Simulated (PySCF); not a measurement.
ClH5N2OSi, SMILES [Si](Cl)(N)(N)O. Atoms are numbered in the order given.

```xyz
10

N     -1.1816     1.4385     0.3654
Si    -0.0634     0.1623     0.3263
N      1.4748     0.7837     0.7221
O     -0.7505    -1.0045     1.2825
Cl     0.2680    -0.7708    -1.5179
H     -0.9644     2.3315    -0.0577
H     -2.1757     1.2534     0.4111
H      2.3200     0.3572     0.3650
H      1.6224     1.2785     1.5936
H     -0.5194    -1.9083     1.0507
```

The structure is a stationary point at PBE0-D3(BJ)/def2-SVP. This is a generated structure with no PubChem entry under its InChIKey; it may be hypothetical. The values are those of a single conformer.

All values below come from B3LYP/def2-TZVP (PySCF).

ESP charges are fitted to the potential on shells at 1.4 to 2.0 van der Waals radii. Atomic charges (e):

```tsv
atom	meta-Löwdin	Mulliken	Löwdin	ESP fit
N1	-0.74	-0.59	-0.22	-0.83
Si2	1.29	0.76	-0.41	0.77
N3	-0.75	-0.59	-0.24	-0.93
O4	-0.76	-0.52	-0.11	-0.59
Cl5	-0.37	-0.31	0.16	-0.25
H6	0.25	0.23	0.16	0.35
H7	0.25	0.23	0.16	0.35
H8	0.25	0.23	0.16	0.36
H9	0.24	0.23	0.16	0.40
H10	0.35	0.32	0.18	0.38
```

Computed Mayer and Wiberg (Löwdin basis) orders of the bonds:
| bond | Mayer | Wiberg |
|---|---|---|
| N1–Si2 | 1.19 | 1.55 |
| Si2–N3 | 1.18 | 1.54 |
| Si2–O4 | 1.20 | 1.64 |
| Si2–Cl5 | 1.06 | 1.68 |
| N1–H6 | 0.92 | 0.95 |
| N1–H7 | 0.92 | 0.95 |
| N3–H8 | 0.92 | 0.95 |
| N3–H9 | 0.92 | 0.95 |
| O4–H10 | 0.88 | 1.02 |
